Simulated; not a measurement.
Reactions of CH$_{6}$Cl$_{2}$Si$_{2}$ (`[SiH3]C([SiH3])(Cl)Cl`).

Calculated with an electronic-structure code (gas phase, PBE0-D4/def2-TZVP geometries, no zero-point term in ΔE). CCSD(T)/CBS is the MP2 limit (def2-TZVPP, def2-QZVPP) plus CCSD(T) − MP2 in def2-TZVPP, frozen cores. This one scheme is used for every species. DFT in def2-TZVPP. B3LYP here is the variant with VWN-RPA as its local correlation; programs differ in this. def2 core potentials past Kr. For Br, Ga, Hf, Sn, Te outer-core shells are correlated without core-valence functions, which leaves a few kJ/mol of doubt a bond. Scalar relativity is left out up to krypton. One conformer a species, not always the lowest.

```
                                                                                                        reaction  CCSD(T)/CBS(def2) (kcal/mol)
                                           `[SiH3]C([SiH3])(Cl)Cl` + `C1NCS1` → `[SiH3]N1CSC1` + `[SiH3]C(Cl)Cl`                         -10.9
                                                `[SiH3]C([SiH3])(Cl)Cl` + H₂Te → `[SiH3][TeH]` + `[SiH3]C(Cl)Cl`                         -14.6
                                               `[SiH3]C([SiH3])(Cl)Cl` + `CSCS` → `CSCS[SiH3]` + `[SiH3]C(Cl)Cl`                             ?
                                               `[SiH3]C([SiH3])(Cl)Cl` + `OBCO` → `OCBO[SiH3]` + `[SiH3]C(Cl)Cl`                             ?
                    `[SiH3]C([SiH3])(Cl)Cl` + `C[O][Ga]([OH])[Br]` → `C[O][Ga]([Br])[O][SiH3]` + `[SiH3]C(Cl)Cl`                             ?
`[SiH3]C([SiH3])(Cl)Cl` + `[OH][Al]([O][SiH3])[O][SiH3]` → `[SiH3][O][Al]([O][SiH3])[O][SiH3]` + `[SiH3]C(Cl)Cl`                         -26.0
      `[SiH3]C([SiH3])(Cl)Cl` + `C[O][Hf]([NH2])([OH])[OH]` → `C[O][Hf]([NH2])([OH])[O][SiH3]` + `[SiH3]C(Cl)Cl`                         -28.6
                                  `[SiH3]C([SiH3])(Cl)Cl` + `[NH2][SnH3]` → `[SiH3][NH][SnH3]` + `[SiH3]C(Cl)Cl`                         -14.4
                                             `[SiH3]C([SiH3])(Cl)Cl` + `COCN` → `COC(N)[SiH3]` + `[SiH3]C(Cl)Cl`                           6.9
                                   `[SiH3]C([SiH3])(Cl)Cl` + `O[SiH](F)F` → `F[SiH](F)O[SiH3]` + `[SiH3]C(Cl)Cl`                         -25.0
```

Task: Fill in the missing values. (Estimate.)

Result: Computed: `[SiH3]C([SiH3])(Cl)Cl` + `CSCS` → `CSCS[SiH3]` + `[SiH3]C(Cl)Cl`: -14.4 kcal/mol; `[SiH3]C([SiH3])(Cl)Cl` + `OBCO` → `OCBO[SiH3]` + `[SiH3]C(Cl)Cl`: -18.2 kcal/mol; `[SiH3]C([SiH3])(Cl)Cl` + `C[O][Ga]([OH])[Br]` → `C[O][Ga]([Br])[O][SiH3]` + `[SiH3]C(Cl)Cl`: -23.7 kcal/mol.

Largest T1 diagnostic: 0.015, for `C[O][Hf]([NH2])([OH])[OH]`.

Wall-clock times of runs on species here (3 to 16 atoms): PBE0-D4/def2-TZVPP single point (22 runs), 0.25 to 11 s each on 2 to 8 threads, plus one NVIDIA H100 GPU for 4 of the runs; CCSD(T)/def2-QZVPP single point (2 runs), 3 to 47 s each on 2 threads, plus one NVIDIA H100 GPU for one of the runs; CCSD(T)/def2-TZVPP single point (22 runs), 0.75 s to 6.5 min each on 2 to 8 threads, plus one NVIDIA H100 GPU for 6 of the runs; PBE0-D4/def2-TZVP vibrational analysis (16 runs), 1.5 s to 9.2 min each on 2 to 8 threads, plus one NVIDIA H100 GPU for 4 of the runs. They ran on various AMD EPYC, Arm Neoverse and Intel Xeon processors (where recorded). Some hosts and some GPUs were shared, and the program was a development build.
